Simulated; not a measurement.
The numbers below are computed, except where a source is named.
Valence configurations of U I (all share [Rn]). Level of theory: scalar-relativistic Kohn-Sham, PBE, spin-polarised, spherical densities, finite nucleus; open shells are filled with parallel spins first (spin-orbit coupling, left out, can overturn this in heavy ions); Fermi nuclear charge, rms radius 5.8571 fm (a radial shooting solver on a logarithmic mesh with Libxc functionals). Energies are relative to 5f3 6d1 7s2; eigenvalues in eV for spin up.

valence,E (eV),moment (Bohr magnetons),e(5f),e(6d),e(7p),e(7s)
5f4 7s2,-0.449,4,-1.393,-,-,-3.941
5f3 6d1 7s2,0.000,4,-3.990,-2.688,-,-4.465
5f3 6d1.5 7s1.5,0.478,5,-3.509,-2.527,-,-4.417
5f3 6d2 7s1,0.770,6,-3.021,-2.336,-,-4.322
5f3 6d0.5 7s2 7p0.5,0.795,4,-5.188,-3.496,-1.737,-5.108
5f3 7s2 7p1,1.757,4,-6.377,-,-2.181,-5.708
5f3 6d0.5 7s1.5 7p1,2.076,5,-5.811,-4.067,-2.138,-5.632
5f2 6d1 7s2 7p1,4.938,4,-9.458,-5.291,-2.306,-6.216
5f1 6d1 7s2 7p2,14.589,4,-15.328,-7.972,-3.231,-7.848
5f0.5 6d1.5 7s2 7p2,18.582,4,-17.034,-8.542,-3.273,-8.067

NIST lists [Rn] 5f3 6d1 7s2 as the ground configuration; this level of theory puts 5f4 7s2 lower, by 0.449 eV. The energies are those of spherical high-spin densities, not of single terms.

Run times: 10 timed runs behind this took 0.45 to 0.47 s of wall time each (median 0.46 s), on one thread (processor not recorded).
